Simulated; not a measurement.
Reactions of C2H3FOSi (`C#C[SiH](O)F`).

Computed with an electronic-structure code on PBE0-D4/def2-TZVP structures; ΔE is electronic, products minus reactants. CBS: MP2 limit from def2 TZ/QZ plus the TZ coupled-cluster correction, frozen cores. This one scheme is used for every species. DFT in def2-TZVPP. B3LYP here is the variant with VWN-RPA as its local correlation; programs differ in this. Elements past krypton have def2 core potentials. For Ge, Te, Ti outer-core shells are correlated without core-valence functions, which leaves a few kJ/mol of doubt a bond. Scalar relativity is left out up to krypton. One conformer a species, not always the lowest.

```json
{"reaction": "`C#C[SiH](O)F` + `BS` → `BSC#C` + `O[SiH2]F`", "B3LYP-D4 (eV)": "1.35", "CCSD(T)/CBS(def2) (eV)": "1.31"}
{"reaction": "`C#C[SiH](O)F` + `O[SiH](O)S[SiH3]` → `O[SiH](O)S[SiH](O)F` + `C#C[SiH3]`", "B3LYP-D4 (eV)": "-0.15", "CCSD(T)/CBS(def2) (eV)": "-0.11"}
{"reaction": "`C#C[SiH](O)F` + `B[Te]C` → `C[Te][SiH](O)F` + `BC#C`", "B3LYP-D4 (eV)": "0.11", "CCSD(T)/CBS(def2) (eV)": "0.23"}
{"reaction": "`C#C[SiH](O)F` + `CO[SiH2]OC` → `CO[SiH2]O[SiH](O)F` + `C#CC`", "B3LYP-D4 (eV)": "-1.83", "CCSD(T)/CBS(def2) (eV)": "-1.85"}
{"reaction": "`C#C[SiH](O)F` + `O=C1N[SiH2]1` → `C#C[SiH2]O` + `O=C1N[SiH]1F`", "B3LYP-D4 (eV)": "0.13", "CCSD(T)/CBS(def2) (eV)": "0.14"}
{"reaction": "`C#C[SiH](O)F` + `[SiH3]CS` → `O[SiH](F)[SiH3]` + `C#CCS`", "B3LYP-D4 (eV)": "0.74", "CCSD(T)/CBS(def2) (eV)": "0.84"}
{"reaction": "`C#C[SiH](O)F` + `O[SiH](O)O` → `O[SiH](O)O[SiH](O)F` + `C#C`", "B3LYP-D4 (eV)": "-1.03", "CCSD(T)/CBS(def2) (eV)": "-1.01"}
{"reaction": "`C#C[SiH](O)F` + `CC1=C(F)CC1` → `C#C[SiH](F)F` + `CC1=C(O)CC1`", "B3LYP-D4 (eV)": "-0.46", "CCSD(T)/CBS(def2) (eV)": "-0.49"}
{"reaction": "`C#C[SiH](O)F` + `[CH3][Ti]([F])([F])[F]` → `C[SiH](O)F` + `C#[C][Ti]([F])([F])[F]`", "B3LYP-D4 (eV)": "-0.08", "CCSD(T)/CBS(def2) (eV)": "-0.03"}
{"reaction": "`C#C[SiH](O)F` + `[OH][GeH3]` → `O[SiH](F)[O][GeH3]` + `C#C`", "B3LYP-D4 (eV)": "-1.02", "CCSD(T)/CBS(def2) (eV)": "-1.03"}
```

Largest T1 diagnostic: 0.023, for `C#[C][Ti]([F])([F])[F]`.

Wall-clock times of runs on species here (4 to 14 atoms): PBE0-D4/def2-TZVPP single point (30 runs), 0.4 to 14 s each on 2 to 4 threads, plus one NVIDIA H100 GPU for 3 of the runs; B3LYP-D4/def2-TZVPP single point (30 runs), 0.45 to 13 s each on 2 to 4 threads, plus one NVIDIA H100 GPU for 3 of the runs; CCSD(T)/def2-TZVPP single point (30 runs), 1.1 s to 12 min each on 2 to 4 threads, plus one NVIDIA H100 GPU for 4 of the runs; PBE0-D4/def2-TZVP vibrational analysis (24 runs), 6 s to 5 min each on 2 to 4 threads. They ran on various AMD EPYC, Arm Neoverse and Intel Xeon processors (where recorded). Some hosts and some GPUs were shared, and the program was a development build.
